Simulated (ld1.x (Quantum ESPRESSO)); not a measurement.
**copper ultrasoft: all-electron and pseudo phase curves**

| Property | Result |
| --- | --- |
| Element | Cu |
| Generator | ld1.x (Quantum ESPRESSO) 7.5 |
| Type | ultrasoft |
| Functional | LDA (PZ) |
| Relativity | scalar-relativistic |
| Frozen core | [Ne] |
| Valence charge | 19 |
| Reference configuration | 3s2 3p6 3d10 4s0.5 4p0 (charge +0.5) |
| Partial waves | 3s (bound): rcut 0.95, rcutus 1.15 bohr; 4s (bound): rcut 0.95, rcutus 1.15 bohr; 3p (bound): rcut 1.15, rcutus 1.55 bohr; 4p (bound, empty): rcut 1.15, rcutus 1.55 bohr; 3d (bound): rcut 0.80, rcutus 0.95 bohr; 3d channel at -0.35 Ry: rcut 0.80, rcutus 0.95 bohr |
| Local potential | all-electron potential smoothed inside 1.15 bohr (lloc = -1) |
| Core correction | a·sin(br)/r model core, default radius (core density twice the valence density) |
| Augmentation charge | PSQ, inside the norm-conserving radii |

The phase is arctan(r·u′/u) with u = r·R(r), unwrapped; energies in Ry, scanned from -11 to 5 Ry. A pole is an energy at which the radial function vanishes at the test radius. The pseudo phase is shifted by a multiple of π to meet the all-electron one at the reference energy, and phase errors are pseudo minus all-electron; the curves can meet again beyond the range given. Levels narrower than the energy grid can be missing from the lists of poles.

```json
{"channel": "s", "radius (bohr)": "1.69", "reference energy (Ry)": "-0.62", "poles, all-electron": "-8.57", "poles, pseudo": "-8.57", "unbroken range about the reference energy with phases within 0.05 rad": "the whole range", "phase error 1 Ry above the reference energy (rad)": "+0.000"}
{"channel": "p", "radius (bohr)": "1.69", "reference energy (Ry)": "-0.26", "poles, all-electron": "-5.38", "poles, pseudo": "-5.40, 2.45", "unbroken range about the reference energy with phases within 0.05 rad": "-5.7 to 0.5", "phase error 1 Ry above the reference energy (rad)": "-0.102"}
{"channel": "d", "radius (bohr)": "1.69", "reference energy (Ry)": "-0.70", "poles, all-electron": "-0.07", "poles, pseudo": "-0.07", "unbroken range about the reference energy with phases within 0.05 rad": "the whole range", "phase error 1 Ry above the reference energy (rad)": "-0.000"}
```

The ghost test of this file was not conclusive. Its overlap operator is not positive definite in a basis up to 400 Ry (lowest eigenvalue p -0.93), so the file is unfit for use: the generalised eigenproblem breaks down once the basis is large enough, and its test numbers describe a broken file.

Phases in the d channel:

| E (Ry) | all-electron | pseudo |
| --- | --- | --- |
| -11.00 | 1.394 | 1.394 |
| -10.52 | 1.390 | 1.390 |
| -10.04 | 1.386 | 1.386 |
| -9.56 | 1.381 | 1.381 |
| -9.08 | 1.377 | 1.377 |
| -8.60 | 1.371 | 1.371 |
| -8.12 | 1.365 | 1.365 |
| -7.64 | 1.359 | 1.359 |
| -7.16 | 1.352 | 1.352 |
| -6.68 | 1.344 | 1.344 |
| -6.20 | 1.335 | 1.335 |
| -5.72 | 1.325 | 1.325 |
| -5.24 | 1.313 | 1.313 |
| -4.76 | 1.300 | 1.300 |
| -4.28 | 1.284 | 1.284 |
| -3.80 | 1.263 | 1.263 |
| -3.32 | 1.237 | 1.237 |
| -2.84 | 1.201 | 1.201 |
| -2.36 | 1.147 | 1.147 |
| -1.88 | 1.049 | 1.049 |
| -1.40 | 0.809 | 0.809 |
| -0.92 | -0.216 | -0.216 |
| -0.44 | -1.341 | -1.341 |
| 0.04 | -1.610 | -1.610 |
| 0.52 | -1.726 | -1.726 |
| 1.00 | -1.803 | -1.803 |
| 1.48 | -1.870 | -1.870 |
| 1.96 | -1.939 | -1.940 |
| 2.44 | -2.022 | -2.023 |
| 2.92 | -2.131 | -2.133 |
| 3.40 | -2.288 | -2.293 |
| 3.88 | -2.535 | -2.542 |
| 4.36 | -2.918 | -2.930 |
| 4.84 | -3.405 | -3.417 |

Time and hardware: the run behind this needed 1.3 s of wall time on one thread (processor not recorded).
